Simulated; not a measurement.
Species: the tin ion Sn4+. Configuration: [Ar] 3d10 4s1 4p6 4d10 5d1 (not the ground configuration).

Method: scalar-relativistic Kohn-Sham, RPBE, spin-unpolarised, spherical densities, finite nucleus; Fermi nuclear charge, rms radius 4.6519 fm; computed with a radial shooting solver on a logarithmic mesh with Libxc functionals.

Energy parts (eV):
part                       energy
total                 -167845.024
kinetic                175233.275
electron-nucleus      -403359.285
Hartree                 64722.431
exchange-correlation    -4441.445

Orbitals (lengths in bohr, moments of r in powers of bohr):
orbital  occ.  eigenvalue (eV)   <1/r>      <r>
1s          2        -29073.65   53.09  0.02905
2s          2        -4437.952   12.12   0.1255
2p          6        -3989.635   11.65   0.1096
3s          2        -902.6732   4.304   0.3392
3p          6        -756.1369   4.097   0.3375
3d         10        -530.6951   3.867   0.3144
4s          1        -188.3844   1.709   0.8116
4p          6        -143.6100   1.560   0.8726
4d         10         -77.9461   1.282    1.031
5s          0         -50.9821  0.6662    1.965
5p          0         -40.2418  0.5760    2.248
5d          1         -26.1534  0.4334    2.967

The highest occupied level is 5d at -26.153 eV. The configuration is held as typed, so some empty levels lie below it. Summed over all electrons, <r^2> = 30.59 bohr^2, which gives a Langevin (diamagnetic) susceptibility term of -24.2 x 10^-6 cm^3/mol. The density falls to 0.001 e/bohr^3 at r = 3.98 bohr. The electron density at the nucleus is 1.963e+05 e/bohr^3 (large components only).

Run time: the run behind this needed 0.08 s on one thread (processor not recorded).
